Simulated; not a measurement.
The numbers below are computed, except where a source is named.
Question: Species: Mt. Configuration: [Rn] 5f14 6d7 7s2 (a chosen configuration; the ground configuration is not known). Code: a radial shooting solver on a logarithmic mesh with Libxc functionals. Model: scalar-relativistic Kohn-Sham, LDA (Slater exchange, Perdew-Wang correlation), spin-unpolarised, spherical densities, finite nucleus; Fermi nuclear charge, rms radius 6.02 fm (estimated from 0.836 A^(1/3) + 0.57 fm). Some entries of the table are withheld. Estimate them.

orbital,occ.,eigenvalue (eV),<r^2> (bohr^2),r(max) (bohr)
1s,2,-178342.3,0.0001550,0.005676
2s,2,-35817.83,0.002262,0.03621
2p,6,-27449.17,0.002287,0.03306
3s,2,-9520.411,0.01466,0.1043
3p,6,-7278.105,0.01722,0.1120
3d,10,-5832.387,0.01464,0.09254
4s,2,-2670.354,0.06564,0.2312
4p,6,-1943.748,0.08182,0.2565
4d,10,-1393.559,0.08821,0.2592
4f,14,-870.5077,0.08043,0.2188
5s,2,-669.1621,0.2558,0.4622
5p,6,-428.6511,0.3404,0.5264
5d,10,(1),0.4428,0.5808
6s,2,-112.4157,1.111,0.9310
6p,6,-50.9191,1.777,1.133
5f,14,-50.1200,(2),0.6545
7s,2,-8.3277,8.200,2.270
6d,7,-6.1244,4.673,1.535

Answer: 
(1) 5d eigenvalue (eV): -231.0969
(2) 5f <r^2> (bohr^2): 0.7051

The run behind this took 0.21 s of wall time on one thread (processor not recorded).
